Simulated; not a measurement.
C3H5FSi, SMILES `FCC1=C[SiH2]1`. The species carries charge 0 and has multiplicity 1.

```xyz
10

F     0.5922    0.0169   -2.3079
C    -0.5096    0.0290   -1.4776
C    -0.1200    0.0061   -0.0570
C    -0.7204    0.0226    1.1330
Si    1.0736   -0.0517    1.3031
H    -1.0887    0.9314   -1.7022
H    -1.1214   -0.8470   -1.7199
H    -1.7439    0.0614    1.4858
H     1.8690    1.1408    1.6786
H     1.7691   -1.3095    1.6641
```

Question: List the harmonic frequencies (cm⁻¹, unscaled) at PBE0-D4/def2-TZVP. (An estimate is asked.)

Answer: Computed: 44, 160, 289, 507, 574, 608, 650, 660, 792, 809, 970, 1013, 1018, 1098, 1149, 1262, 1380, 1470, 1663, 2236, 2244, 3040, 3085, 3205.

Question: Is this a minimum?

Answer: Yes, all 24 modes are real.

Question: Give the ideal-gas thermochemistry at 298.15 K and 1 bar (rigid rotor, harmonic oscillator; point group Cs, symmetry number 1).

Answer: Zero-point energy 179.0 kJ/mol; H(298) − E = 197.0 kJ/mol; entropy 326.6 J/(mol·K), of which translation 164.7, rotation 110.5, vibration 51.4; G(298) − E = 99.6 kJ/mol. Modes under 100 cm⁻¹ are hindered rotations or soft bends, so the harmonic entropy is rough.

Question: And at 400, 500, 600, 800 and 1000 K?

Answer: 
```
T (K)  H − E (kJ/mol)  S (J/mol/K)  G − E (kJ/mol)
  400           207.5        356.9            64.8
  500           219.9        384.5            27.7
  600           233.9        409.9           -12.1
  800           265.5        455.3           -98.7
 1000           300.8        494.6          -193.8
```

Wall-clock times of runs on this molecule (10 atoms): PBE0-D4/def2-TZVP relaxation, 21 s; PBE0-D4/def2-TZVP vibrational analysis, 1.9 min. They ran on 4 threads of Arm Neoverse V2. The hosts were shared with other jobs. The program was a development build.
